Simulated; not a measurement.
Problem. The table gives one normalised radial function P(r) = r R(r) (large component) of Ac37+ in [Kr] 4d10 4f6 (r in bohr). Method: Dirac Kohn-Sham, PBE, spin-unpolarised, spherical densities, finite nucleus; open shells fill j = l - 1/2 first; Fermi nuclear charge, rms radius 5.6697 fm; computed with a radial shooting solver on a logarithmic mesh with Libxc functionals.

| r | P |
|---|---|
| 0.0009127 | 0.2594 |
| 0.001029 | 0.2807 |
| 0.00117 | 0.3047 |
| 0.001319 | 0.3284 |
| 0.001487 | 0.3531 |
| 0.001676 | 0.3787 |
| 0.00189 | 0.4049 |
| 0.002131 | 0.4315 |
| 0.002403 | 0.4579 |
| 0.002709 | 0.4838 |
| 0.003055 | 0.5085 |
| 0.003444 | 0.5311 |
| 0.003914 | 0.5519 |
| 0.004413 | 0.5671 |
| 0.004976 | 0.5767 |
| 0.00561 | 0.5791 |
| 0.006326 | 0.5727 |
| 0.007132 | 0.5556 |
| 0.008042 | 0.5257 |
| 0.009067 | 0.4811 |
| 0.01022 | 0.4199 |
| 0.01153 | 0.3408 |
| 0.013 | 0.2428 |
| 0.01477 | 0.1175 |
| 0.01665 | -0.0179 |
| 0.01878 | -0.1674 |
| 0.02117 | -0.3257 |
| 0.02387 | -0.4848 |
| 0.02691 | -0.6341 |
| 0.03035 | -0.7604 |
| 0.03421 | -0.8482 |
| 0.03858 | -0.8814 |
| 0.04349 | -0.8446 |
| 0.04943 | -0.7153 |
| 0.05574 | -0.5048 |
| 0.06284 | -0.2140 |
| 0.07085 | 0.1370 |
| 0.07989 | 0.5136 |
| 0.09007 | 0.8670 |
| 0.1016 | 1.1390 |
| 0.1145 | 1.2710 |
| 0.1291 | 1.2153 |
| 0.1456 | 0.9492 |
| 0.1641 | 0.4856 |
| 0.1865 | -0.1656 |
| 0.2103 | -0.8283 |
| 0.2371 | -1.4312 |
| 0.2674 | -1.8731 |
| 0.3015 | -2.0859 |
| 0.3399 | -2.0528 |
| 0.3832 | -1.8117 |
| 0.4321 | -1.4403 |
| 0.4872 | -1.0301 |
| 0.5493 | -0.6595 |
| 0.6243 | -0.3596 |
| 0.7039 | -0.1781 |
| 0.7936 | -0.0763 |
| 0.8948 | -0.0278 |
| 1.009 | -0.0085 |
| 1.138 | -0.0021 |

Which n and l does it have? It may be an empty orbital.

Solution. n = 4, l = 0: the number of nodes gives n - l - 1 = 3, the rise at small r points to l (this Dirac orbital starts outside the nucleus as r^gamma with gamma = sqrt((l + 1)^2 - (Z/c)^2) = 0.76; the j = 1/2 orbital of l + 1 starts with the same power, but with a smaller coefficient, and then steepens), and the extent must fit the shell. The curve is that of 4s1/2. 4s1/2: eigenvalue -2495.1 eV, 3 radial nodes at r = 0.0164, 0.0677, 0.181 bohr, <r> = 0.325 bohr, 90 % of the charge inside 0.463 bohr.

Timing: the run behind this took 0.12 s on one thread (processor not recorded).
